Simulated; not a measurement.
Reactions of F$_{3}$H$_{3}$OSiSn, SMILES `[F][Sn]([F])([F])[O][SiH3]`.

Calculated with an electronic-structure code (gas phase, PBE0-D4/def2-TZVP geometries, no zero-point term in ΔE). CBS: MP2 limit from def2 TZ/QZ plus the TZ coupled-cluster correction, frozen cores. This one scheme is used for every species, atoms too. For atomizations the MP2-based limit and the directly extrapolated one differ by several kJ/mol either way, and by 10 to 25 for some Ge, Se and Sn compounds, so smaller differences from it don't rank the levels. Functionals use def2-TZVPP. Open shells (•) are unrestricted, without spin–orbit coupling. Spin–orbit coupling would lower the free atoms: a little for F, O, Si; strongly for Sn. def2 core potentials past Kr. Bonds to Ge, Se, Sn are less sure, by a few kJ/mol each and by 10 to 20 or more in all where they break to atoms, as the def2 sets lack core-valence functions. Scalar relativity is left out up to krypton. Each species was taken in one conformer, which may not be the lowest.

```
                                                                                               reaction  CCSD(T)/CBS(def2) (eV)
                                            `[F][Sn]([F])([F])[O][SiH3]` → 3 F• + 3 H• + O• + Si• + Sn•                   32.19
                `[F][Sn]([F])([F])[O][SiH3]` + `[SH][GeH]` → `[F][Sn]([F])([F])[SH]` + `[SiH3][O][GeH]`                       ?
                        `[F][Sn]([F])([F])[O][SiH3]` + `N=C=O` → `O=C=[N][Sn]([F])([F])[F]` + `O[SiH3]`                   -0.01
                             `[F][Sn]([F])([F])[O][SiH3]` + H₂Se → `[F][Sn]([F])([F])[SeH]` + `O[SiH3]`                   -0.56
         `[F][Sn]([F])([F])[O][SiH3]` + `C=C(C)[SiH3]` → `C=C([SiH3])C[SiH3]` + `[OH][Sn]([F])([F])[F]`                    1.08
                                   `[F][Sn]([F])([F])[O][SiH3]` + BH₃ → `[F][SnH]([F])[F]` + `BO[SiH3]`                       ?
                                `[F][Sn]([F])([F])[O][SiH3]` + H–F → `[F][Sn]([F])([F])[F]` + `O[SiH3]`                    0.04
                `[F][Sn]([F])([F])[O][SiH3]` + `CS[SiH2]O` → `O[SiH2]S[SiH3]` + `C[O][Sn]([F])([F])[F]`                    0.85
`[F][Sn]([F])([F])[O][SiH3]` + `C[CH2][AlH][SiH3]` → `[F][Sn]([F])([F])[SiH3]` + `C[CH2][AlH][O][SiH3]`                       ?
               `[F][Sn]([F])([F])[O][SiH3]` + `[SiH3]OCS` → `[SiH3]OCS[SiH3]` + `[OH][Sn]([F])([F])[F]`                    0.44
```

Task: Fill in the missing values. (An estimate is asked.)

Result: the program gave: `[F][Sn]([F])([F])[O][SiH3]` + `[SH][GeH]` → `[F][Sn]([F])([F])[SH]` + `[SiH3][O][GeH]`: -0.14 eV; `[F][Sn]([F])([F])[O][SiH3]` + BH₃ → `[F][SnH]([F])[F]` + `BO[SiH3]`: -1.24 eV; `[F][Sn]([F])([F])[O][SiH3]` + `C[CH2][AlH][SiH3]` → `[F][Sn]([F])([F])[SiH3]` + `C[CH2][AlH][O][SiH3]`: -1.95 eV.

Largest T1 diagnostic: 0.018, for `N=C=O`.

Wall times of runs on species here (2 to 15 atoms): PBE0-D4/def2-TZVPP single point (25 runs), 0.15 to 6 s each; PBE0-D4/def2-TZVP relaxation (25 runs), 0.76 s to 2.7 min each; PBE0-D4/def2-TZVP vibrational analysis (23 runs), 1.2 s to 4.7 min each; CCSD(T)/def2-TZVPP single point (25 runs), 0.25 s to 10 min each. They ran on 2 to 8 threads of various AMD EPYC, Arm Neoverse and Intel Xeon processors (where recorded). Some hosts were shared, so the times are rough. The program was a development build.
